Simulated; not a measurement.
All-electron atom: Bk III in [Rn] 5f9.

Calculated with a radial shooting solver on a logarithmic mesh with Libxc functionals: scalar-relativistic Kohn-Sham, PBE, spin-polarised, spherical densities, finite nucleus; open shells are filled with parallel spins first (spin-orbit coupling, left out, can overturn this in heavy ions); Fermi nuclear charge, rms radius 5.82 fm (estimated from 0.836 A^(1/3) + 0.57 fm); hard spherical wall at 12 bohr.

Energy parts (eV):
| part | energy |
|---|---|
| total | -872058.54 |
| kinetic | 1048730.15 |
| electron-nucleus | -2227586.19 |
| Hartree | 320938.31 |
| exchange-correlation | -14140.82 |

Orbitals (lengths in bohr, moments of r in powers of bohr; <r^-3> diverges for s and p1/2; r(90%) holds 90 % of the orbital's charge):
orbital  occ.  eigenvalue (eV)       <r^4>  <r^-3>  r(90%)      <r^2>
1s up       1        -132072.0   1.471e-07       -  0.0235  0.0002247
1s down     1        -132072.0   1.471e-07       -  0.0235  0.0002247
2s up       1        -25220.71  0.00001960       -  0.0828   0.003332
2s down     1        -25220.69  0.00001960       -  0.0828   0.003332
2p up       3        -20554.31  0.00001887   59690  0.0819   0.003069
2p down     3        -20554.29  0.00001887   59690  0.0819   0.003069
3s up       1        -6485.348   0.0006891       -   0.201    0.02136
3s down     1        -6484.751   0.0006890       -   0.201    0.02136
3p up       3        -5205.609   0.0008569   14780   0.212    0.02340
3p down     3        -5204.977   0.0008568   14790   0.212    0.02340
3d up       5        -4181.857   0.0006666    1561   0.200    0.01958
3d down     5        -4181.361   0.0006665    1561   0.200    0.01958
4s up       1        -1712.229     0.01354       -   0.420    0.09741
4s down     1        -1711.850     0.01354       -   0.420    0.09743
4p up       3        -1294.907     0.01932    3999   0.460     0.1153
4p down     3        -1294.595     0.01931    3998   0.460     0.1153
4d up       5        -905.3434     0.02389   389.0   0.487     0.1250
4d down     5        -904.9953     0.02387   388.9   0.487     0.1250
4f up       7        -504.0123     0.02529   88.89   0.495     0.1203
4f down     7        -503.4463     0.02523   88.87   0.494     0.1202
5s up       1        -399.2856      0.2289       -   0.848     0.4048
5s down     1        -397.4375      0.2272       -   0.846     0.4034
5p up       3        -267.2516      0.3840   999.2   0.966     0.5195
5p down     3        -264.8516      0.3809    1006   0.964     0.5173
5d up       5        -136.5301      0.7574   80.75    1.15     0.7091
5d down     5        -133.6635      0.7538   81.42    1.15     0.7066
5f up       7         -18.7501       7.232   8.944    1.95      1.804
5f down     2         -15.9713       9.159   8.674    2.05      1.957
6s up       1         -69.5084       5.553       -    1.89      1.964
6s down     1         -66.8361       5.762       -    1.90      1.995
6p up       3         -38.6302       14.53   153.2    2.40      3.109
6p down     3         -36.6948       15.60   146.1    2.45      3.209
6d up       0         -13.4874       112.3   5.384    4.05      8.197
6d down     0         -12.6746       130.5   4.772    4.20      8.818
7s up       0         -15.3654       216.8       -    4.73      12.29
7s down     0         -14.8631       232.3       -    4.82      12.71
7p up       0         -10.0077       603.8   20.13    6.13      20.60
7p down     0          -9.6785       653.0   19.39    6.26      21.41

The highest occupied level is 5f down at -15.971 eV. The electron density at the nucleus is 1.055e+07 e/bohr^3 (large components only). The pressure on the wall is 2.09e-07 GPa. The density falls to 0.001 e/bohr^3 at r = 3.61 bohr. Summed over all electrons, <r^2> = 54.68 bohr^2, which gives a Langevin (diamagnetic) susceptibility term of -43.3 x 10^-6 cm^3/mol. The spin density at the nucleus is -15.51 e/bohr^3 (1s 0.03, 2s -2.42, 3s -18.41, 4s 17.62, 5s -66.83, 6s 54.49).

The calculation behind this took 0.35 s on one thread (processor not recorded).
